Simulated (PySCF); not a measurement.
**Vertical excitation energies**

Species: Ga(THT)H3, C₄H₁₁GaS.
Structure used (PBE0-D3(BJ)/def2-SVP), in Å, numbered top down from 1:
```
atom  x, y, z in Å
Ga1    0.8234    1.2709   -2.1869
S2     0.6844    1.1623    0.3089
C3     1.2041   -0.5712    0.6260
C4    -0.0052   -1.2605    1.2431
C5    -1.2336   -0.7068    0.5320
C6    -1.1006    0.8091    0.5516
H7     2.0844   -0.5524    1.2825
H8     1.4882   -1.0208   -0.3367
H9     0.0785   -2.3536    1.1422
H10   -0.0576   -1.0333    2.3210
H11   -1.2488   -1.0564   -0.5125
H12   -2.1733   -1.0249    1.0088
H13   -1.6639    1.3121   -0.2467
H14   -1.3938    1.2410    1.5199
H15    2.3947    1.1796   -2.3185
H16    0.0952    2.6562   -2.3953
H17   -0.0047   -0.0520   -2.4789
```

Method used: TDDFT PBE0/def2-SVPD, vertical, gas phase, core orbitals frozen in the response in PySCF. Relativistic effects, spin–orbit coupling among them, are left out although an element past zinc is present.

| state | E (eV) | λ (nm) | f | \|μ\| (D) | main configurations (H = HOMO, L = LUMO) |
| --- | --- | --- | --- | --- | --- |
| S1 | 6.01 | 206.1 | 0.0011 | 0.22 | H-2→L (63%), H→L (34%) |
| S2 | 6.39 | 194.1 | 0.0097 | 0.63 | H→L+1 (76%), H→L+2 (13%) |
| S3 | 6.47 | 191.6 | 0.0004 | 0.13 | H→L (48%), H-1→L+1 (23%), H-2→L (20%) |
| S4 | 6.54 | 189.4 | 0.0007 | 0.17 | H-1→L+1 (50%), H→L (16%), H-1→L+2 (14%) |
| S5 | 6.59 | 188.0 | 0.0021 | 0.29 | H-1→L (67%), H-2→L+1 (22%) |
| S6 | 6.73 | 184.3 | 0.119 | 2.16 | H-2→L+1 (68%), H-1→L (21%) |
| S7 | 7.01 | 176.8 | 0.048 | 1.34 | H→L+2 (78%), H→L+1 (9%) |
| S8 | 7.12 | 174.1 | 0.041 | 1.23 | H→L+3 (69%), H-2→L+2 (14%) |
| S9 | 7.17 | 172.9 | 0.088 | 1.80 | H-1→L+2 (60%), H-1→L+3 (24%), H-1→L+1 (12%) |
| S10 | 7.23 | 171.6 | 0.011 | 0.63 | H-1→L+3 (68%), H-1→L+2 (14%), H-1→L+1 (9%) |
| S11 | 7.27 | 170.4 | 0.074 | 1.64 | H-2→L+3 (29%), H→L+4 (21%), H→L+3 (17%) |
| S12 | 7.41 | 167.4 | 0.029 | 1.02 | H→L+4 (42%), H-2→L+3 (36%), H-2→L+4 (12%) |
| S13 | 7.41 | 167.3 | 0.233 | 2.88 | H-2→L+2 (63%), H-2→L+3 (19%) |
| S14 | 7.58 | 163.6 | 0.039 | 1.16 | H-2→L+4 (58%), H→L+4 (26%) |
| S15 | 7.59 | 163.4 | 0.0050 | 0.42 | H-1→L+4 (58%), H→L+6 (12%), H→L+5 (8%) |

Triplets, Tamm–Dancoff:

| state | E (eV) | λ (nm) | main configurations (H = HOMO, L = LUMO) |
| --- | --- | --- | --- |
| T1 | 5.51 | 224.9 | H-2→L (64%), H→L (29%) |
| T2 | 5.95 | 208.3 | H→L+1 (68%), H→L+2 (19%) |
| T3 | 6.10 | 203.4 | H-1→L+1 (57%), H-1→L+2 (27%) |
| T4 | 6.13 | 202.4 | H-2→L+1 (63%), H-2→L+2 (10%) |

The lowest singlet comes at 206 nm (580 kJ/mol) in the ultraviolet; it is very weak; its leading configuration is HOMO-2→LUMO (63%). The strongest level in the table is S13 at 7.41 eV (167 nm, f = 0.233). S12/S13 lie within about 0.01 eV of each other. Löwdin shares by element: HOMO hydrogen 39% or more, gallium 32%, sulfur 16%; LUMO sulfur 53%, carbon 23% or more, gallium 5% (atoms not listed hold the other 19%). The oscillator strengths of these states sum to 0.701; summed over the whole spectrum of an exact calculation they would give the number of electrons, 82 (Thomas–Reiche–Kuhn). Orbital energies (eV): HOMO-3 -9.63, HOMO-2 -7.72, HOMO-1 -7.62, HOMO -7.49, LUMO 0.00, LUMO+1 0.05, LUMO+2 0.49. The listed states span 1.57 eV, and the widest gap between neighbours is 0.37 eV (S1 to S2). Singlets were solved by full linear response, triplets in the Tamm–Dancoff approximation.

On an Arm Neoverse V1 with one thread (shared host), this took 65 s (grids of density and orbitals included) and 1.0 GiB of memory at its peak.

One conformer stands for the species.
